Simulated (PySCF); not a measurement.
States of one metal complex from SC-NEVPT2 in the d shell, PySCF, above the ground state:

| 2S+1 | degeneracy | energy / cm⁻¹ | f (electric dipole) |
| --- | --- | --- | --- |
| 5 | 1 | 0 | – |
| 5 | 2 | 1051 | 0 |
| 5 | 2 | 9290 | 0 |
| 3 | 2 | 16863 | – |
| 3 | 2 | 17166 | – |
| 3 | 2 | 17300 | – |
| 3 | 2 | 18324 | – |
| 3 | 2 | 18506 | – |
| 3 | 2 | 19161 | – |
| 3 | 1 | 19654 | – |
| 3 | 1 | 19834 | – |
| 3 | 2 | 20062 | – |

Q: Which of these complexes, all computed at model or optimised geometries, gave the data?
A. [Fe(CN)4]2- (d6, tetrahedral)
B. [CrCl4]2- (d4, distorted square planar)
C. CrF2 (d4, linear)
D. [CrBr4]2- (d4, tetrahedral)

A: C. CrF2 (d4, linear) has 5Σg+, then 5Πg at 1051, 5Δg at 9290 cm⁻¹ (NEVPT2). The others: [CrBr4]2- (d4, tetrahedral) has 5T2, then 5E at 3186, 3T1 at 15410 cm⁻¹ (NEVPT2); [CrCl4]2- (d4, distorted square planar) has 5B2, then 5B1 at 9279, 5E at 10035 cm⁻¹ (NEVPT2); [Fe(CN)4]2- (d6, tetrahedral) has 5E, then 5T2 at 8227, 3T1 at 10391 cm⁻¹ (NEVPT2).

On CrF2: An active orbital has only 0.75 squared overlap with the free ion's shell, so the metal shell alone is a small active space here.

Time and hardware: 4 timed runs behind this (inputs of 3 to 9 atoms) took 7.7 to 25 s of wall time each, on one thread of Arm Neoverse V1 or Arm Neoverse V2. The hosts were shared with other jobs, which can slow a run.
